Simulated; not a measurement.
The input (input.yaml):

```yaml
crystal:
  periodic: [false, false, false]
  atoms:
    - { symbol: Hf, position_ang: [0.0, 0.0, 0.0] }
    - { symbol: F, position_ang: [0.0, 0.0, 2.23] }
    - { symbol: F, position_ang: [1.8671, 0.0, -0.6593] }
    - { symbol: F, position_ang: [-0.9326, 1.6157, -0.6593] }
    - { symbol: F, position_ang: [-0.9326, -1.6157, -0.6593] }
    - { symbol: H, position_ang: [0.0, 0.0, 3.45] }
magnetization:
  spin_polarized: true
  initial_magnetization: 1
basis:
  gaussian: { orbitals: def2-SVP }
hamiltonian:
  xc: blyp
  dispersion: d4
relax:
  f_tol: 0.15
  max_steps: 25
  restrain:
    - { distance: [1, 5], at: 2.12, k: 30.0 }
    - { distance: [0, 1], at: 1.98, k: 30.0 }
```

Launched with:

```bash
$ dft run input.yaml --threads 4 --pin off --max-ram 5120MiB --backend cpu --events-out ev --progress --plain --runs-dir out
```

Hardware: 4 threads of Arm Neoverse V1, on a shared host.

Problem. Roughly how long does this run take, and how much memory?

Solution. 11 s, with a peak of 0.21 GiB, for 5 ionic steps.
